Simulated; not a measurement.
Start from `CO[SiH]([SiH3])Cl` and change one atom or group to get `C=N[SiH]([SiH3])Cl`.

PBE0-D4/def2-TZVP geometries, multiplicity 1. Each molecule was computed in one conformer, which needn't be the lowest.

```
                               property  `CO[SiH]([SiH3])Cl`
  HOMO–LUMO gap (B3LYP/def2-TZVPP) / eV                 7.56
HOMO–LUMO gap (ωB97M-V/def2-TZVPP) / eV                11.78
    HOMO–LUMO gap (PBE/def2-TZVPP) / eV                 5.83
     LUMO energy (PBE0/def2-TZVPP) / eV                -0.17
    LUMO energy (B3LYP/def2-TZVPP) / eV                -0.33
      HOMO energy (PBE/def2-TZVPP) / eV                -6.87
```

Task: Give the same properties after the change, and the shifts. (An estimate is asked.)

Result: The calculation gave: 
| property | `C=N[SiH]([SiH3])Cl` | shift |
| --- | --- | --- |
| HOMO–LUMO gap (B3LYP/def2-TZVPP) / eV | 5.78 | -1.78 |
| HOMO–LUMO gap (ωB97M-V/def2-TZVPP) / eV | 10.72 | -1.06 |
| HOMO–LUMO gap (PBE/def2-TZVPP) / eV | 3.77 | -2.06 |
| LUMO energy (PBE0/def2-TZVPP) / eV | -1.31 | -1.14 |
| LUMO energy (B3LYP/def2-TZVPP) / eV | -1.54 | -1.21 |
| HOMO energy (PBE/def2-TZVPP) / eV | -6.16 | 0.71 |

With PBE0 the HOMO rises by 0.54 eV and the LUMO falls by 1.14 eV, so the gap narrows by about 1.68 eV. PBE moves the HOMO by 0.71 eV and ωB97M-V by 0.30 eV.

B3LYP here is the variant with VWN-RPA as its local correlation; programs differ in this.

Positive LUMOs are unbound, so they and the gaps depend on the basis.

Wall-clock times of runs on species here (11 to 12 atoms): PBE0-D4/def2-TZVPP single point (2 runs), 3.9 s each; B97M-V/def2-TZVPP single point, 12 s; wB97M-V/def2-TZVPP single point (2 runs), 14 s each; PBE0-D4/def2-TZVP relaxation (2 runs), 38 to 51 s each; PBE0-D4/def2-TZVP vibrational analysis, 3.2 min. They ran on 4 threads of Arm Neoverse V1 or Arm Neoverse V2. The hosts were shared with other jobs. The program was a development build.
